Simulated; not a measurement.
The seaborgium ion Sg+, configuration [Rn] 5f14 6d3 7s1 6f1 (not the ground configuration). All-electron calculation, scalar-relativistic Kohn-Sham, PBE, spin-unpolarised, spherical densities, finite nucleus; Fermi nuclear charge, rms radius 5.97 fm (estimated from 0.836 A^(1/3) + 0.57 fm). Program: a radial shooting solver on a logarithmic mesh with Libxc functionals.

Radial electron density D(r) = 4 pi r^2 rho(r):

| r (bohr) | D(r) (e/bohr) |
|---|---|
| 0.0004731 | 20.59 |
| 0.0006673 | 30.98 |
| 0.0009488 | 45.97 |
| 0.001338 | 65.70 |
| 0.001888 | 90.43 |
| 0.002684 | 118.9 |
| 0.003787 | 144.8 |
| 0.005341 | 160.6 |
| 0.007595 | 159.0 |
| 0.01071 | 144.2 |
| 0.01511 | 140.0 |
| 0.02149 | 171.9 |
| 0.03031 | 214.0 |
| 0.04275 | 203.5 |
| 0.06079 | 172.5 |
| 0.08575 | 207.1 |
| 0.121 | 192.0 |
| 0.172 | 142.9 |
| 0.2426 | 163.7 |
| 0.3422 | 92.74 |
| 0.4866 | 62.88 |
| 0.6864 | 53.56 |
| 0.9682 | 28.22 |
| 1.377 | 13.13 |
| 1.942 | 4.659 |
| 2.739 | 1.480 |
| 3.895 | 0.3465 |
| 5.494 | 0.1291 |
| 7.75 | 0.1420 |
| 11.02 | 0.06777 |
| 15.54 | 0.008108 |
| 21.93 | 0.0001537 |

D(r) has 6 maxima, at r = 0.00617, 0.0342, 0.0982, 0.233, 0.536, 7.39 bohr, and minima at 0.0136, 0.0603, 0.168, 0.456, 5.58 bohr, inside which lie 1.80, 10.60, 30.23, 63.06, 104.19 electrons.

Time and hardware: the calculation behind this took 0.23 s on one thread (processor not recorded).
